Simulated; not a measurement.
Reaction (formal exchange of groups at a Zn–F bond): `[BH2][Zn][F]` + `[SiH3]S/C=C/S` → `[BH2][Zn][S][SiH3]` + `F/C=C\S`

Gas-phase electronic energies from the program, PBE0-D4/def2-TZVP geometries. CCSD(T)/CBS adds triple-zeta CCSD(T) − MP2 to the extrapolated MP2 energy (def2 sets, frozen cores). Double bonds are as drawn, so ΔE can hold a change between cis and trans. Functionals use def2-TZVPP. B3LYP here is the variant with VWN-RPA as its local correlation; programs differ in this. Scalar relativity is left out up to krypton. Each species was taken in one conformer, which may not be the lowest.

| level | ΔE (kJ/mol) |
| --- | --- |
| PBE-D4 | 10.9 |
| PBE0-D4 | 4.7 |
| B3LYP-D4 | 14.7 |
| ωB97X-V | 9.0 |
| r2SCAN | 5.8 |
| HF/def2-TZVPP | -1.4 |
| CCSD/def2-TZVPP | 11.0 |
| CCSD/CBS(def2) | 13.8 |

Task: What does CCSD(T)/CBS give? (Estimate.)

Result: Computed: +15.1 kJ/mol. The listed levels differ from it by -4.2, -10.4, -0.4, -6.1, -9.3, -16.5, -4.1, -1.3 kJ/mol.

Largest T1 diagnostic among the species: 0.016.

The D4 term adds +3.2 kJ/mol with B3LYP and +2.0 kJ/mol with PBE0; it sums over pairs of atoms, weighted by their polarisabilities, and B3LYP, whose exchange is more repulsive, gets the larger term. From PBE to PBE0 (25 % exact exchange), in def2-TZVPP and without D4, ΔE moves by −6.0 kJ/mol.

Wall-clock times of runs on species here (5 to 11 atoms): PBE-D4/def2-TZVPP single point (4 runs), 1.5 to 2.7 s each; B3LYP-D4/def2-TZVPP single point (4 runs), 2.1 to 5.5 s each; PBE0-D4/def2-TZVP relaxation (4 runs), 10 s to 2.4 min each; CCSD(T)/def2-TZVPP single point (2 runs), 35 s to 2.6 min each. They ran on 2 to 4 threads of AMD EPYC 7B13 or Arm Neoverse V2. The hosts were shared with other jobs. The program was a development build.
